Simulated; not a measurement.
Results of a calculation; reference values are marked as such.
Bh XIII, 95 electrons, occupied as [Xe] 4f14 5d10 5f9 6p6 6d2 (not the ground configuration). Code: a radial shooting solver on a logarithmic mesh with Libxc functionals. Model: scalar-relativistic Kohn-Sham, SOGGA, spin-polarised, spherical densities, finite nucleus; open shells are filled with parallel spins first (spin-orbit coupling, left out, can overturn this in heavy ions); Fermi nuclear charge, rms radius 5.97 fm (estimated from 0.836 A^(1/3) + 0.57 fm).

Local quantities along the radius. ELF = 1/(1 + alpha^2) is the electron localisation function; alpha = (tau - tau_W)/tau_unif compares the Pauli kinetic energy density with that of the uniform gas (summed over spins); r v_xc is r times the local exchange-correlation potential of spin up (hartree bohr); 4 pi r^2 rho is in e/bohr; s = |grad rho|/(2 (3 pi^2)^(1/3) rho^(4/3)) is the reduced gradient. tau is taken from the large components.

r (bohr)     ELF    alpha    r v_xc  4 pi r^2 rho       s
0.0004698  1.000  0.01177   -0.1302         21.85   1.378
0.0006267  1.000  0.01373   -0.1468         30.67   1.190
0.0008358  1.000  0.01643   -0.1682         42.38   1.037
0.001115   1.000  0.02028   -0.1952         57.51  0.9169
0.001487   0.999  0.02604   -0.2282         76.28  0.8272
0.001983   0.999  0.03511   -0.2670         98.27  0.7650
0.002666   0.997  0.05096   -0.3119         122.6  0.7279
0.003556   0.994  0.07932   -0.3586         144.5  0.7167
0.004743   0.982   0.1359   -0.4047         160.1  0.7291
0.006326   0.937   0.2590   -0.4455         164.4  0.7594
0.008437   0.778   0.5349   -0.4768         156.3  0.7819
0.01125    0.477    1.046   -0.5001         143.3  0.7218
0.01501    0.335    1.409   -0.5368         142.0  0.5075
0.02002    0.472    1.058   -0.6339         166.8  0.3088
0.0267     0.701   0.6526   -0.7662         206.1  0.3039
0.03561    0.736   0.5982   -0.8616         219.8  0.4103
0.04788    0.495    1.009   -0.8878         190.4  0.4740
0.06386    0.360    1.333   -0.9362         176.9  0.2818
0.08517    0.619   0.7845    -1.136         210.9  0.2110
0.1136     0.660   0.7179    -1.239         203.8  0.3754
0.1515     0.345    1.379    -1.190         149.2  0.3601
0.2021     0.546   0.9117    -1.387         159.8  0.1590
0.2695     0.699   0.6559    -1.514         150.7  0.3665
0.3595     0.345    1.379    -1.300         80.79  0.5136
0.4794     0.503   0.9936    -1.412         64.45  0.2218
0.6395     0.634   0.7591    -1.528         54.46  0.4142
0.8529     0.383    1.269    -1.366         28.93  0.5588
1.147      0.474    1.053    -1.270         15.28  0.6329
1.529      0.464    1.076    -1.025         5.560   1.280
2.04       0.104    2.935   -0.5754        0.7989   3.392
2.721      0.003    18.79   -0.3529       0.03534   12.52
3.629      0.000    331.6  -0.08681     0.0003315   75.89

On this mesh the ELF has minima near r = 0.015, 0.064, 0.15, 0.42, 0.85 bohr, which separate the shells, and maxima near 0.031 (0.75), 0.098 (0.70), 0.27 (0.70), 0.55 (0.66), 1.3 (0.53).

Run time: the run behind this took 0.31 s (wall time) on one thread (processor not recorded).
